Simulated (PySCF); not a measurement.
Ranking problems on computed properties.

Each SMILES stands for a single optimised conformer of the isolated species, non-relativistic unless stated. Electronic properties by PySCF.

Dipoles, sizes and rotational constants follow the conformer. The torsions of the flexible species, by atom-mapped SMILES:
- `[CH2:1]=[C:2]([CH:3]=[O:4])[Si@@H:5]([SiH3:6])[SiH2:7][SiH3:8]`: C1–C2–C3–O4 170°, C1–C2–Si5–Si6 110°, C2–Si5–Si7–Si8 -79°
- `[F:1][CH2:2][CH2:3][Si@H:4]([SiH3:5])[CH2:6][SiH3:7]`: F1–C2–C3–Si4 -55°, C2–C3–Si4–Si5 65°, C3–Si4–C6–Si7 -170°
- `[SiH3:1]/[CH:2]=[C:3](/[Cl:4])[S:5][SiH2:6][CH:7]1[CH2:8][CH2:9]1`: C2–C3–S5–Si6 -152°, C3–S5–Si6–C7 50°, S5–Si6–C7–C8 -140°
- `[CH3:1][C:2]([CH3:3])([CH3:4])[N:5]1[SiH2:6][NH:7][SiH2:8]1`: C1–C2–N5–Si6 -38°
- `[CH2:1]=[CH:2][C+:3]([CH3:4])[O:5][CH3:6]`: C1–C2–C3–C4 0°, C2–C3–O5–C6 180°
- `[O:1]=[C:2]([OH:3])[c:4]1[cH:5][cH:6][o:7][cH:8]1`: O1–C2–C4–C5 180°, H–O3–C2–O1 0°
- `[CH3:1][O:2][CH2:3][C@H:4]([CH3:5])/[C:6](=[CH:7]/[F:8])[S:9][CH3:10]`: C1–O2–C3–C4 -179°, O2–C3–C4–C5 51°, C3–C4–C6–C7 42°, C4–C6–S9–C10 -161°
- `[CH3:1][CH2:2][SiH:3]([CH2:4][CH3:5])[CH2:6][CH3:7]`: C1–C2–Si3–C4 60°, C2–Si3–C4–C5 59°, C2–Si3–C6–C7 -59°
- `[CH3:1][C:2]1=[C:3]([F:4])[P@@:5]1(=[O:6])[c:7]1[cH:8][cH:9][cH:10][o:11]1`: C3–P5–C7–C8 -152°

The conformers of `[SiH3][C@H]1CCCNN1[SiH3]`, `CP(N)C1=CCCC1` and `CO[C@@H]1C[C@@H]2C=C[C@H]1CC2` aren't listed.

(1) Rank by HOMO energy, highest first (PBE0/pcSseg-1 at GFN2-xTB geometries).
A. `CP(N)C1=CCCC1`
B. `C=C(C=O)[Si@@H]([SiH3])[SiH2][SiH3]`
C. `C1C[C@@H]2C[C@H]([C@H]1C=C2)OC`
D. `[SiH3][C@H]1CCCNN1[SiH3]`
E. `FCC[Si@H]([SiH3])C[SiH3]`

(2) By how much do the two ends of that ranking differ?

(3) Rank by smallest rotational constant, lowest first (GFN2-xTB).
A. `CC(C)(C)N1[SiH2]N[SiH2]1`
B. `O=C(O)c1ccoc1`
C. `C=C[C+](C)OC`
D. `[SiH3]/C=C(/Cl)S[SiH2]C1CC1`

(4) By how much do the two ends of that ranking differ?

(5) Rank by dipole moment, highest first (PBE0/pcSseg-1 at GFN2-xTB geometries).
A. `C=C(C=O)[Si@@H]([SiH3])[SiH2][SiH3]`
B. `CC[SiH](CC)CC`
C. `CC(C)(C)N1[SiH2]N[SiH2]1`
D. `FCC[Si@H]([SiH3])C[SiH3]`
E. `C(=C(/S[SiH2]C1CC1)Cl)/[SiH3]`
F. `CC1=C(F)[P@@]1(=O)C1=CC=CO1`
G. `COC[C@H](C)/C(=C/F)SC`

(6) Rank by HOMO–LUMO gap, highest first (PBE0/pcSseg-1 at GFN2-xTB geometries).
A. `COC[C@H](C)/C(=C/F)SC`
B. `NP(C)C1=CCCC1`
C. `[SiH3][C@H]1CCCNN1[SiH3]`
D. `C=C[C+](C)OC`

(7) Give the two extremes of that set in kcal/mol.

Answers

(1) A (-5.80 eV), D (-5.91 eV), C (-6.91 eV), B (-7.77 eV), E (-8.17 eV).

(2) By 2.37 eV, between `CP(N)C1=CCCC1` and `FCC[Si@H]([SiH3])C[SiH3]`.

(3) D (0.444 GHz), A (0.939 GHz), B (1.208 GHz), C (1.819 GHz).

(4) By 1.375 GHz, between `C=C[C+](C)OC` and `[SiH3]/C=C(/Cl)S[SiH2]C1CC1`.

(5) F (4.29 D), A (3.41 D), D (2.33 D), E (1.98 D), G (1.67 D), B (0.48 D), C (0.08 D).

(6) A (6.56 eV), C (6.33 eV), B (6.07 eV), D (5.69 eV).

(7) `C=C[C+](C)OC`: 131 kcal/mol; `COC[C@H](C)/C(=C/F)SC`: 151 kcal/mol.

Time and hardware: 12 timed runs behind this (PBE0/pcSseg-1 NMR shielding; inputs of 12 to 24 atoms) needed 14 s to 3.6 min of wall time each (median 63 s), on one thread of various AMD EPYC, Arm Neoverse and Intel Xeon processors (where recorded). Some hosts were shared with other jobs, which can slow a run.
